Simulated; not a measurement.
Species: Og. Configuration: [Rn] 5f14 6d10 7s2 7p6 (a chosen configuration; the ground configuration is not known).

Calculated with a radial shooting solver on a logarithmic mesh with Libxc functionals: Dirac Kohn-Sham, PBEsol, spin-unpolarised, spherical densities, point nucleus.

Energy parts (eV):
total: -1501673.39
kinetic: 2415410.82
electron-nucleus: -4416286.72
Hartree: 520430.79
exchange-correlation: -21228.28

Orbitals (lengths in bohr, moments of r in powers of bohr; <r^-3> diverges for s and p1/2):
\begin{tabular}{lrrr}
orbital & occ. & eigenvalue (eV) & <r^-3> \\ \hline
1s1/2 & 2 & -224790.4 & - \\
2s1/2 & 2 & -47031.67 & - \\
2p1/2 & 2 & -45543.09 & - \\
2p3/2 & 4 & -30590.79 & 91020 \\
3s1/2 & 2 & -12752.61 & - \\
3p1/2 & 2 & -12115.51 & - \\
3p3/2 & 4 & -8458.628 & 25410 \\
3d3/2 & 4 & -7626.746 & 4622 \\
3d5/2 & 6 & -7057.941 & 2920 \\
4s1/2 & 2 & -3752.880 & - \\
4p1/2 & 2 & -3454.802 & - \\
4p3/2 & 4 & -2393.649 & 7641 \\
4d3/2 & 4 & -1983.892 & 1374 \\
4d5/2 & 6 & -1826.361 & 833.1 \\
4f5/2 & 6 & -1290.974 & 230.5 \\
4f7/2 & 8 & -1243.827 & 206.3 \\
5s1/2 & 2 & -1038.502 & - \\
5p1/2 & 2 & -905.4312 & - \\
5p3/2 & 4 & -589.0675 & 2275 \\
5d3/2 & 4 & -411.6073 & 376.8 \\
5d5/2 & 6 & -369.5318 & 223.5 \\
5f5/2 & 6 & -156.4976 & 49.28 \\
5f7/2 & 8 & -146.7232 & 43.41 \\
6s1/2 & 2 & -222.7669 & - \\
6p1/2 & 2 & -171.9485 & - \\
6p3/2 & 4 & -96.2932 & 515.0 \\
6d3/2 & 4 & -38.9837 & 64.12 \\
6d5/2 & 6 & -32.0413 & 36.19 \\
7s1/2 & 2 & -27.8140 & - \\
7p1/2 & 2 & -14.7775 & - \\
7p3/2 & 4 & -5.4994 & 51.02 \\
\end{tabular}

The highest occupied level is 7p3/2 at -5.499 eV. The density falls to 0.001 e/bohr^3 at r = 4.86 bohr.

The run behind this took 0.26 s on one thread (processor not recorded).
